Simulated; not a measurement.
All-electron calculation, non-relativistic Kohn-Sham, PBE, spin-polarised, spherical densities, point nucleus; open shells are filled with parallel spins first (spin-orbit coupling, left out, can overturn this in heavy ions). Program: a radial shooting solver on a logarithmic mesh with Libxc functionals. Response by self-consistent Sternheimer equations with the Hartree and adiabatic LDA kernel. For heavy and open-shell atoms this level of theory can miss by tens of per cent. Estimate the static dipole polarisabilities of Ac ([Rn] 6d1 7s2) and Ir ([Xe] 4f14 5d7 6s2) and the C6 coefficients of the three pairs.

Answer. alpha = 260.1 and 71.58 bohr^3; C6 = 5359 (Ac-Ac), 1979 (Ac-Ir), 807.0 (Ir-Ir) hartree bohr^6.

Timing: of two timed runs behind this, the shorter needed 2.5 s of wall time and the longer 3.3 s, on one thread (processor not recorded).
